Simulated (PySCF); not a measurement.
Family: adamantane-like sesquioxide and sesquichalcogenide cages. Isolated molecules, 0 K electronic values unless said otherwise. Each species was relaxed from one start; no search for lower structures was made at this level. Multiplicities of some members were assumed. In the def2 sets, heavy atoms carry core potentials.

Calculation: PBE-D3(BJ)/def2-SVP // B3LYP-D3(BJ)/def2-SVP (PySCF). All candidates: neutral, multiplicity 1. 

```json
{
  "LUMO": "-2.00 eV",
  "dipole_moment": "0.00 D",
  "HOMO–LUMO gap": "3.80 eV"
}
```

### Question
Identify which member has these values.
A) In4O6
B) Bi4O6
C) P4O6
D) Al4O6

### Answer
B, Bi4O6. The others give P4O6: -2.35 eV, 0.00 D, 4.57 eV; In4O6: -5.33 eV, 0.00 D, 0.74 eV; Al4O6: -3.80 eV, 0.00 D, 2.47 eV
